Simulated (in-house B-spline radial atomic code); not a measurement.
**Ionising Hs III (Hs2+) with different functionals**

Computed with an all-electron radial atomic-structure program (B-spline basis): scalar-relativistic (spin-free X2C) Hamiltonian, Fermi nucleus of rms radius 5.96664 fm, spin-polarised at highest spin, spherical fractional occupations for the functionals, and exact exchange of hybrids averaged over the configuration. The ionisation energy is the difference of two self-consistent energies, [Rn] 5f14 6d5 7s1 → [Rn] 5f14 6d4 7s1, without Breit or QED terms; ε is the level of the shell that loses the electron (its least bound occupied spin orbital). There is no spin-orbit coupling in this Hamiltonian.

```json
{"method": "PBE0", "rung": "global hybrid", "ΔSCF (eV)": "29.76", "-ε(6d) (eV)": "25.87"}
{"method": "B3LYP", "rung": "global hybrid", "ΔSCF (eV)": "29.54", "-ε(6d) (eV)": "25.34"}
{"method": "TPSSh", "rung": "global hybrid", "ΔSCF (eV)": "29.71", "-ε(6d) (eV)": "24.91"}
{"method": "BHandHLYP", "rung": "global hybrid", "ΔSCF (eV)": "29.43", "-ε(6d) (eV)": "27.06"}
{"method": "r2SCAN0", "rung": "global hybrid", "ΔSCF (eV)": "30.14", "-ε(6d) (eV)": "26.26"}
{"method": "B97-1", "rung": "global hybrid", "ΔSCF (eV)": "?", "-ε(6d) (eV)": "?"}
{"method": "HSE06", "rung": "range-separated hybrid", "ΔSCF (eV)": "29.71", "-ε(6d) (eV)": "25.42"}
{"method": "wB97X", "rung": "range-separated hybrid", "ΔSCF (eV)": "29.16", "-ε(6d) (eV)": "27.89"}
{"method": "CAM-B3LYP", "rung": "range-separated hybrid", "ΔSCF (eV)": "29.42", "-ε(6d) (eV)": "26.99"}
{"method": "LC-wPBE", "rung": "range-separated hybrid", "ΔSCF (eV)": "?", "-ε(6d) (eV)": "?"}
```

What does LC-wPBE give?

ΔSCF 29.47 eV, and -ε(6d) = 28.50 eV.

What does B97-1 give?

ΔSCF 29.53 eV, and -ε(6d) = 25.40 eV.

Among the functionals, which spreads more, the ΔSCF values or the orbital energies?

The orbital energies: ΔSCF values span about 0.98 eV and the orbital energies 3.59 eV.

How do they compare with the NIST value?

NIST lists 29.3 eV ± 0.5 (semi-empirical, ground level to ground level). Errors run from -0.14 to +0.84 eV; all lie within about twice that uncertainty, so the table can't rank the methods.

Timing: 10 timed runs behind this needed 1.3 to 12 s of wall time each (median 1.8 s), on one thread (processor not recorded).
